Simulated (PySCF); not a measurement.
# Relaxation of octet CmSI

Level of theory: UPBE0/[Cm Stuttgart RSC 1997 with ECP60, S def2-SVP, I def2-SVP with ECP28], scalar-relativistic core potentials, density fitting, no spin–orbit coupling, PySCF. A (50,194) grid was used.

A hand-made bent start, of Cs symmetry, held to at least that symmetry:

```xyz
3
charge 0 multiplicity 8, angstrom
Cm   -0.6173    0.0000   -0.6400
S    -2.5013    0.0000    0.6792
I     1.8320    0.0000    1.0750
```

Optimiser trace:
```
step  E − E(last) (kJ/mol)  largest gradient (Eh/bohr)
   0                  4.35                     0.01887
   1                  1.15                     0.00606
   2                  0.19                     0.00191
   3                  0.10                     0.00108
   4                  0.00                     0.00014
   5                  0.00                     0.00002
```

It ends at Cs with Cm–I 2.886 Å, Cm–S 2.326 Å; I–Cm–S 107.6° (after a last refinement on a finer grid). A frequency run shows a minimum. Other isomers or separated fragments may lie lower.

Final geometry:
Z-matrix (Å, degrees; charge 0 multiplicity 8):
```
Cm
S  1 2.3262
I  1 2.8856 2 107.62
```

Open d and f shells are described by one determinant, and the ground state may have another occupation or spin. The pruned grid is coarse for the open f shell: energies are uncertain by about 2 kJ/mol and soft modes are noisy. No spin–orbit coupling is included, which matters more the heavier the element.

The relaxation took about 7 core-minutes on a shared host.
